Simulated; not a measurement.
Results of a calculation; reference values are marked as such.
Species: neutral seaborgium. Configuration: [Rn] 5f14 6d4 7s2 (the NIST ground configuration).

Code: a radial shooting solver on a logarithmic mesh with Libxc functionals. Model: scalar-relativistic Kohn-Sham, exchange-only LDA, spin-polarised, spherical densities, point nucleus; open shells are filled with parallel spins first (spin-orbit coupling, left out, can overturn this in heavy ions).

Energy parts (eV):
| part | energy |
|---|---|
| total | -1102149.79 |
| kinetic | 1411087.87 |
| electron-nucleus | -2896613.52 |
| Hartree | 399282.08 |
| exchange | -15906.21 |

Orbitals (lengths in bohr, moments of r in powers of bohr; r(90%) holds 90 % of the orbital's charge):
| orbital | occ. | eigenvalue (eV) | <r> | <1/r> | r(90%) | <r^4> |
|---|---|---|---|---|---|---|
| 1s down | 1 | -166409.3 | 0.01082 | 165.6 | 0.0204 | 8.676e-08 |
| 1s up | 1 | -166409.3 | 0.01082 | 165.6 | 0.0204 | 8.676e-08 |
| 2s up | 1 | -32985.41 | 0.04542 | 39.00 | 0.0716 | 0.00001098 |
| 2s down | 1 | -32985.34 | 0.04542 | 39.00 | 0.0716 | 0.00001098 |
| 2p up | 3 | -25590.23 | 0.04467 | 29.08 | 0.0734 | 0.00001218 |
| 2p down | 3 | -25590.17 | 0.04467 | 29.08 | 0.0734 | 0.00001218 |
| 3s up | 1 | -8690.107 | 0.1181 | 14.04 | 0.174 | 0.0003890 |
| 3s down | 1 | -8690.083 | 0.1181 | 14.04 | 0.174 | 0.0003890 |
| 3p up | 3 | -6702.967 | 0.1263 | 11.34 | 0.189 | 0.0005387 |
| 3p down | 3 | -6702.944 | 0.1263 | 11.34 | 0.189 | 0.0005387 |
| 3d up | 5 | -5376.517 | 0.1160 | 10.31 | 0.179 | 0.0004274 |
| 3d down | 5 | -5376.473 | 0.1160 | 10.31 | 0.179 | 0.0004274 |
| 4s up | 1 | -2395.179 | 0.2525 | 6.145 | 0.361 | 0.007386 |
| 4s down | 1 | -2395.124 | 0.2525 | 6.145 | 0.361 | 0.007386 |
| 4p up | 3 | -1751.890 | 0.2798 | 5.111 | 0.403 | 0.01142 |
| 4p down | 3 | -1751.836 | 0.2798 | 5.111 | 0.403 | 0.01142 |
| 4d up | 5 | -1246.798 | 0.2888 | 4.594 | 0.425 | 0.01391 |
| 4d down | 5 | -1246.735 | 0.2888 | 4.594 | 0.425 | 0.01391 |
| 4f up | 7 | -755.9386 | 0.2763 | 4.248 | 0.422 | 0.01325 |
| 4f down | 7 | -755.8821 | 0.2763 | 4.248 | 0.422 | 0.01325 |
| 5s up | 1 | -580.4983 | 0.5043 | 2.884 | 0.710 | 0.1125 |
| 5s down | 1 | -580.3797 | 0.5043 | 2.884 | 0.710 | 0.1125 |
| 5p up | 3 | -369.9170 | 0.5793 | 2.392 | 0.822 | 0.2009 |
| 5p down | 3 | -369.8079 | 0.5793 | 2.392 | 0.821 | 0.2008 |
| 5d up | 5 | -191.3060 | 0.6620 | 2.024 | 0.958 | 0.3677 |
| 5d down | 5 | -191.1739 | 0.6617 | 2.024 | 0.957 | 0.3662 |
| 6s up | 1 | -90.3330 | 1.080 | 1.246 | 1.53 | 2.424 |
| 6s down | 1 | -89.4761 | 1.074 | 1.254 | 1.52 | 2.362 |
| 6p up | 3 | -39.7839 | 1.380 | 0.9429 | 1.99 | 6.892 |
| 6p down | 3 | -38.0831 | 1.364 | 0.9551 | 1.97 | 6.582 |
| 5f up | 7 | -28.2431 | 0.8680 | 1.515 | 1.35 | 1.525 |
| 5f down | 7 | -27.7918 | 0.8605 | 1.524 | 1.33 | 1.436 |
| 7s up | 1 | -6.9413 | 2.952 | 0.4271 | 4.34 | 154.0 |
| 7s down | 1 | -4.6680 | 3.161 | 0.4009 | 4.76 | 223.9 |
| 6d up | 4 | -3.6650 | 2.356 | 0.5524 | 3.73 | 90.23 |
| 6d down | 0 | -1.2372 | 2.579 | 0.5277 | 4.30 | 195.2 |
| 7p up | 0 | -0.9473 | 5.069 | 0.2499 | 7.90 | 1796 |
| 7p down | 0 | -0.1431 | 7.548 | 0.1791 | 12.9 | 17010 |

The highest occupied level is 6d up at -3.665 eV. Spin moment in Bohr magnetons: 4. Summed over all electrons, <r^2> = 86.78 bohr^2, which gives a Langevin (diamagnetic) susceptibility term of -68.7 x 10^-6 cm^3/mol.

Run time: the run behind this took 0.55 s of wall time on one thread (processor not recorded).
